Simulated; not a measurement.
Results of a calculation; reference values are marked as such.
All-electron atom: S10+ in [He] 2s1 2p3 (not the ground configuration). Code: a radial shooting solver on a logarithmic mesh with Libxc functionals. Model: scalar-relativistic Kohn-Sham, PBE, spin-polarised, spherical densities, finite nucleus; open shells are filled with parallel spins first; Fermi nuclear charge, rms radius 3.2611 fm.

Normalised radial functions P(r) = r R(r), r in bohr:

```
   r/bohr * 1s up, o 1s down, + 2s up (the largest magnitude, 2.9, reaches the edge; | marks zero, & curves that meet)
  0.00561                             | +   &
 0.006176                             | +    &
 0.006853                             | +    &
 0.007543                             | +     &
 0.008303                             |  +     &
  0.00914                             |  +     &
  0.01006                             |  +      &
  0.01107                             |  +       &
  0.01229                             |   +       &
  0.01353                             |   +        &
  0.01489                             |   +         &
  0.01639                             |    +         &
  0.01804                             |    +          &
  0.02002                             |    +           &
  0.02204                             |     +           &
  0.02426                             |     +            &
   0.0267                             |     +             &
  0.02939                             |     +               &
  0.03261                             |      +               &
   0.0359                             |      +                &
  0.03951                             |      +                 &
  0.04349                             |      +                 &
  0.04788                             |      +                  &
  0.05312                             |      +                   &
  0.05848                             |      +                   &
  0.06437                             |      +                   &
  0.07085                             |      +                   &
  0.07799                             |     +                   &
  0.08585                             |    +                    &
  0.09526                             |   +                    &
   0.1049                             |  +                   &
   0.1154                             | +                   &
   0.1271                             +                   &
   0.1399                            +|                 &
   0.1552                          +  |               &
   0.1708                        +    |             &
    0.188                      +      |           &
    0.207                    +        |        o*
   0.2278                   +         |       &
   0.2528                 +           |     &
   0.2783                +            |   &
   0.3063               +             |  &
   0.3372              +              | &
   0.3712              +              |&
   0.4118              +              |&
   0.4533               +             |&
    0.499                +            &
   0.5493                  +          &
   0.6046                   +         &
   0.6656                     +       &
   0.7385                       +     &
   0.8129                        +    &
   0.8948                          +  &
    0.985                           + &
    1.084                            +&
    1.203                            +&
    1.324                             &
    1.458                             &
```

1s up: eigenvalue -2792.5 eV, 0 radial nodes, <r> = 0.0966 bohr, 90 % of the charge inside 0.172 bohr. 1s down: eigenvalue -2780.7 eV, 0 radial nodes, <r> = 0.0963 bohr, 90 % of the charge inside 0.172 bohr. 2s up: eigenvalue -520.00 eV, 1 radial node at r = 0.131 bohr, <r> = 0.430 bohr, 90 % of the charge inside 0.661 bohr.

Cost: the calculation behind this took 0.1 s on one thread (processor not recorded).
